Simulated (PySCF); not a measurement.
Geometries of 3 isomers of C5H5NSi, from PySCF 2.14.0, PBE0-D3(BJ)/def2-SVP geometry optimisation, gas phase. One conformer each, no zero-point energy, no frequencies.

**Question.** Which is lowest in electronic energy at this level?
A.
```xyz
12
angstrom
C      2.313   -1.632    0.683
C      1.222   -1.217    0.353
C     -0.053   -0.697   -0.047
C     -0.116    0.252   -1.268
Si    -0.475    1.093    0.336
C     -2.242    1.437    0.698
N     -3.362    1.646    0.922
H      3.274   -2.010    0.978
H     -0.885   -1.409    0.032
H     -0.945    0.076   -1.962
H      0.838    0.447   -1.769
H      0.470    1.984    1.034
```
B.
```xyz
12
angstrom
N      3.426    0.724   -0.710
C      2.306    0.542   -0.456
C      0.948    0.274   -0.166
C      0.110    1.137    0.467
C     -1.271    0.681    0.683
C     -1.589   -0.554    0.237
Si    -0.054   -1.284   -0.548
H      0.429    2.127    0.807
H     -1.981    1.342    1.190
H     -2.590   -0.976    0.354
H      0.477   -2.494    0.144
H     -0.174   -1.550   -2.010
```
C.
```xyz
12
angstrom
C     -0.559    2.458    1.005
C     -0.474    1.454    0.321
Si    -0.242   -0.071   -0.680
C     -1.443   -1.332   -0.120
C     -2.249   -2.160    0.260
N      1.369   -0.729   -0.500
C      2.276   -0.251    0.236
H     -0.646    3.346    1.607
H     -0.458    0.234   -2.117
H     -2.962   -2.893    0.593
H      3.268   -0.738    0.282
H      2.159    0.655    0.869
```

**Answer.** B. That is `N#CC1=CC=C[SiH2]1`, 45.7 kcal/mol below the next.

```json
{"SMILES": "N#CC1=CC=C[SiH2]1", "atoms numbered as above": "[N:1]#[C:2][C:3]1=[CH:4][CH:5]=[CH:6][SiH2:7]1", "E (Eh)": "-537.05122", "relative (kcal/mol)": "0.0", "relative (kJ/mol)": "0.0", "dipole (D)": "4.70"}
{"SMILES": "C#C[C@@H]1C[Si@H]1C#N", "atoms numbered as above": "[CH:1]#[C:2][C@@H:3]1[CH2:4][Si@H:5]1[C:6]#[N:7]", "E (Eh)": "-536.97838", "relative (kcal/mol)": "45.7", "relative (kJ/mol)": "191.2", "dipole (D)": "2.88"}
{"SMILES": "C#C[SiH](C#C)N=C", "atoms numbered as above": "[CH:1]#[C:2][SiH:3]([C:4]#[CH:5])[N:6]=[CH2:7]", "E (Eh)": "-536.95694", "relative (kcal/mol)": "59.2", "relative (kJ/mol)": "247.5", "dipole (D)": "1.82"}
```

As drawn, the lowest has a C≡N group and a C=C bond outside aromatic rings, which the highest lacks; the highest has a C≡C bond and a C=N bond, which the lowest lacks.

Run times: 3 timed runs behind this (PBE0-D3(BJ)/def2-SVP geometry optimisation; inputs of 12 atoms) took 43 to 75 s of wall time each, on one thread of various Arm Neoverse processors. The hosts were shared, so the times are rough.
